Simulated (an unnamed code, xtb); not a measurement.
One start relaxed at several levels (xtb for GFN2-xTB, else the unnamed code in def2-TZVP with def2 ECPs; the unnamed code runs restricted): SnI4, start shape: seesaw.

```xyz
5

Sn     0.4792    -0.2919     0.0626
I      1.3514     1.5571     2.0088
I     -0.3931    -2.1409    -1.8837
I      0.3302     1.7847    -1.8435
I     -1.7676    -0.9090     1.6558
```
Charge 0, spin multiplicity 1.

Bonds are judged by distance (1.2 times the sum of covalent radii, 1.32 for bridging hydrogen, 1.5 where pieces are held stiffly; atoms across a flat four-ring of two O, N, S or halogen bridges, and doubly bridged s-block atoms, are not joined).

| level | first stationary point | lowering from it (kcal/mol) | final structure | point group | I–Sn bonds (Å) | lowest mode (cm⁻¹) | rough cost (core-s, shared machine) |
|---|---|---|---|---|---|---|---|
| GFN2-xTB | minimum | 0.0 | same bonds, tetrahedral | Td | 2.741 | 41 | - |
| B3LYP (VWN5)-D3(BJ) | minimum | 0.0 | same bonds, tetrahedral | Td | 2.693 | 42 | 600 |
